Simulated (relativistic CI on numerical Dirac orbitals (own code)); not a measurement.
## Level scheme of Sg103+

Computed by Dirac-Coulomb-Breit CI, separate exchange-only KLI orbitals for each configuration, QED by a radiative potential, unscaled Slater integrals (own radial code, finite nucleus).

CI space (outside the closed core 1s2): 2s, 2p, 3s, 3p, 3d, 4s, 4p, 4d, 4f, 5s, 5p, 5d, 5f, 5g, 6s, 6p, 6d. Levels of other configurations are missing.

The lowest level is 2s 2S_1/2, with 100 % of that term; Hund's rules for 2s give 2S with J = 1/2, in agreement.

```tsv
No.	Configuration	Term	J	E (Ry)	%	Next component (%)	jj configuration (%)
1	2s	2S	1/2	0.00	100		2s (100)
2	2p	2P°	1/2	24.45	100		2p1/2 (100)
3	2p	2P°	3/2	658.56	100		2p3/2 (100)
4	3s	2S	1/2	2008.13	100		3s (100)
5	3p	2P°	1/2	2013.92	100		3p1/2 (100)
6	3p	2P°	3/2	2203.68	100		3p3/2 (100)
7	3d	2D	3/2	2204.17	100		3d3/2 (100)
8	3d	2D	5/2	2246.97	100		3d5/2 (100)
9	4s	2S	1/2	2678.53	100		4s (100)
10	4p	2P°	1/2	2680.73	100		4p1/2 (100)
11	4p	2P°	3/2	2759.36	100		4p3/2 (100)
12	4d	2D	3/2	2759.60	100		4d3/2 (100)
13	4f	2F°	5/2	2777.84	100		4f5/2 (100)
14	4d	2D	5/2	2777.88	100		4d5/2 (100)
15	4f	2F°	7/2	2786.36	100		4f7/2 (100)
16	5s	2S	1/2	2976.34	100		5s (100)
17	5p	2P°	1/2	2977.40	100		5p1/2 (100)
18	5p	2P°	3/2	3016.96	100		5p3/2 (100)
19	5d	2D	3/2	3017.08	100		5d3/2 (100)
20	5f	2F°	5/2	3026.44	100		5f5/2 (100)
21	5d	2D	5/2	3026.46	100		5d5/2 (100)
22	5g	2G	7/2	3030.82	100		5g7/2 (100)
23	5f	2F°	7/2	3030.83	100		5f7/2 (100)
24	5g	2G	9/2	3033.39	100		5g9/2 (100)
25	6s	2S	1/2	3133.25	100		6s (100)
26	6p	2P°	1/2	3133.84	100		6p1/2 (100)
27	6p	2P°	3/2	3156.40	100		6p3/2 (100)
28	6d	2D	3/2	3156.47	100		6d3/2 (100)
29	6d	2D	5/2	3161.89	100		6d5/2 (100)
```

Energies count from the lowest computed level; ° marks odd parity. Filled j subshells are mostly left out of the jj labels.

The mean weight of the leading LS term, summed over parents, in these 29 levels is 100 %, and that of the leading jj configuration (from the same eigenvectors) 100 %.

At this charge energies of transitions that change n are usually good to better than 1 %, and those within a shell (Δn = 0) to a few per cent.

Run time: the calculation behind this took 1.2 s (wall time) on one thread (processor not recorded).
